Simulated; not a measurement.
Question: Species: Po III. Configuration: [Hg] 6p2 (the NIST ground configuration). Calculated with a radial shooting solver on a logarithmic mesh with Libxc functionals: Dirac Kohn-Sham, PBE, spin-unpolarised, spherical densities, finite nucleus; open shells are shared between the two j in proportion to 2j + 1; Fermi nuclear charge, rms radius 5.5628 fm. Some entries of the table are withheld. Estimate them.

| orbital | occ. | eigenvalue (eV) | <r> (bohr) | <1/r> (bohr^-1) |
|---|---|---|---|---|
| 1s1/2 | 2 | (1) | 0.01554 | 105.1 |
| 2s1/2 | 2 | -16795.43 | 0.06468 | 26.11 |
| 2p1/2 | 2 | -16153.34 | 0.05291 | 26.08 |
| 2p3/2 | 4 | -13697.23 | 0.06208 | 20.52 |
| 3s1/2 | 2 | -4089.648 | 0.1681 | 9.569 |
| 3p1/2 | 2 | -3797.213 | 0.1587 | 9.483 |
| 3p3/2 | 4 | -3245.407 | 0.1754 | 8.026 |
| 3d3/2 | 4 | -2764.711 | 0.1521 | 7.927 |
| 3d5/2 | 6 | -2648.171 | 0.1571 | 7.608 |
| 4s1/2 | 2 | -965.0820 | 0.3700 | 4.074 |
| 4p1/2 | 2 | -836.9627 | 0.3704 | 3.965 |
| 4p3/2 | 4 | -700.0697 | 0.4052 | 3.462 |
| 4d3/2 | 4 | -491.2934 | 0.4079 | (2) |
| 4d5/2 | 6 | -465.7448 | 0.4189 | (3) |
| 4f5/2 | 6 | -194.2457 | 0.4261 | (4) |
| 5s1/2 | 2 | -189.5008 | 0.8103 | 1.718 |
| 4f7/2 | 8 | -188.2675 | 0.4321 | (5) |
| 5p1/2 | 2 | -144.3520 | 0.8594 | 1.599 |
| 5p3/2 | 4 | -117.2201 | 0.9466 | 1.415 |
| 5d3/2 | 4 | -53.4216 | 1.147 | 1.147 |
| 5d5/2 | 6 | -49.9554 | 1.186 | 1.106 |
| 6s1/2 | 2 | -33.8599 | 1.974 | 0.6557 |
| 6p1/2 | 0.666667 | -23.5148 | 2.300 | 0.5562 |
| 6p3/2 | 1.33333 | -20.2955 | 2.554 | 0.4945 |

Answer: 
(1) 1s1/2 eigenvalue (eV): -93053.47
(2) 4d3/2 <1/r> (bohr^-1): 3.269
(3) 4d5/2 <1/r> (bohr^-1): 3.157
(4) 4f5/2 <1/r> (bohr^-1): 2.836
(5) 4f7/2 <1/r> (bohr^-1): 2.794

Time and hardware: the calculation behind this took 0.23 s of wall time on one thread of Arm Neoverse N1. The host was shared with other jobs, which can slow a run.
